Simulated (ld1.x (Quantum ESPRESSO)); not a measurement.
**Configuration tests for Sb (Z = 51) (TM)**

ld1.x (Quantum ESPRESSO) 7.5 input, shortened:

```
&input
   title='Sb', zed=51., rel=2, dft='BLYP', iswitch=3,
   config='[Kr] 4d10 5s2 5p3', rel_dist='average'
 /
 &inputp
   pseudotype=2, tm=.true., lloc=0,
   nlcc=.true.
 /
3
4P  2  1   6.00   0.00  0.95  0.95  0.0
4D  3  2  10.00   0.00  0.85  0.85  0.0
5S  1  0   2.00   0.00  1.82  1.82  0.0
 &test
   configts(1)='4p6 4d10 5s2 5p3'
 /
```

Open shells are filled in proportion to 2j + 1 (rel_dist='average').

Occupied shells without a wave of their own: 5p. They enter only through the test configuration that unscreens the potential, and ld1.x also counts them in the model core charge.

Energies are relative to the spin-unpolarised reference configuration 4p6 4d10 5s2 5p3; without spin polarisation the order of configurations can differ from experiment. Not all tests gave a result: 1 of 7 tests not solved or not reliable. Left out of the table: 4p6 4d10 5s2 5p3.3 (pseudo-atom not self-consistent, printed error -4981 eV).

ld1.x takes every shell without a wave as core, so the model core holds the 5p electrons as well and exchange and correlation see them twice. This cancels in the reference configuration, but the file is broken for other ones, and its errors say nothing about a proper core correction.

```tsv
valence configuration	charge	ΔE all-electron (eV)	error AE − PS (meV)
4p6 4d10 5s2 5p2	+1	8.214	+2369
4p6 4d10 5s2 5p1	+2	24.148	+5919
4p6 4d10 5s2 5p0	+3	48.644	+10643
4p6 4d9 5s2 5p4	0	30.998	-2804
4p6 4d9 5s2 5p3	+1	40.473	-163
4p6 4d10 5s0 5p5	0	16.496	-4471
```

Levels in the configuration 4p6 4d10 5s2 5p0:

```csv
level,all-electron (eV),pseudo (eV)
4p j=1/2,-136.885,-132.244
4p j=3/2,-128.249,-123.624
4d j=3/2,-63.288,-58.785
4d j=5/2,-62.026,-57.545
5s j=1/2,-38.982,-36.043
```

These tests converged, but a pseudo level misses the all-electron one widely, so the file describes the atom poorly there or has found another state: 4p6 4d10 5s2 5p2: 5p by 3.3 eV; 4p6 4d10 5s2 5p1: 5p by 4.5 eV; 4p6 4d10 5s2 5p0: 4d by 4.5 eV; 4p6 4d9 5s2 5p4: 5p by 2.4 eV; 4p6 4d9 5s2 5p3: 5p by 3.6 eV; 4p6 4d10 5s0 5p5: 5p by 1.9 eV.

The potential misses its own reference levels by up to 2.0 eV, so it is not fit for use.

Cost: the calculation behind this took 4.9 s on one thread (processor not recorded).
